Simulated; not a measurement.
The mean radii <r> (bohr) of the occupied orbitals of an atom or ion are listed with their occupations. Method: Dirac Kohn-Sham, LDA (Slater exchange, VWN5 correlation), spin-unpolarised, spherical densities, finite nucleus; Fermi nuclear charge, rms radius of each element as measured or else 0.836 A^(1/3) + 0.57 fm; computed with a radial shooting solver on a logarithmic mesh with Libxc functionals.

orbital  occ.       <r>
1s1/2       2  0.009833
2s1/2       2   0.04030
2p1/2       2   0.03123
2p3/2       4   0.04462
3s1/2       2    0.1068
3p1/2       2   0.09865
3p3/2       4    0.1225
3d3/2       4    0.1044
3d5/2       6    0.1109
4s1/2       2    0.2294
4p1/2       2    0.2246
4p3/2       4    0.2683
4d3/2       4    0.2596
4d5/2       6    0.2712
4f5/2       6    0.2504
4f7/2       8    0.2558
5s1/2       2    0.4537
5p1/2       2    0.4606
5p3/2       4    0.5467
5d3/2       4    0.5781
5d5/2       6    0.6040
6s1/2       2    0.9282
6p1/2       2    0.9894
5f5/2       6    0.7018
5f7/2       8    0.7186
6p3/2       3     1.220
6d3/2       4     1.590
7s1/2       2     2.302
6d5/2       6     1.713
7d3/2       1     9.940

Name the element and its charge. Open shells, if any, fill j = l - 1/2 first.

Answer. Z = 112, copernicium, charge 0: Cn in [Hg] 5f14 6p5 6d10 7s2 7d1. The 1s radius gives Z: for a bare nucleus <r> = (2 gamma + 1)/(2Z) with gamma = sqrt(1 - (Z/c)^2), 0.009609 bohr for Z = 112, and screening makes it slightly larger (0.009833 here). The occupations add up to 112, and the charge is Z minus that.

Timing: the calculation behind this took 0.29 s of wall time on one thread (processor not recorded).
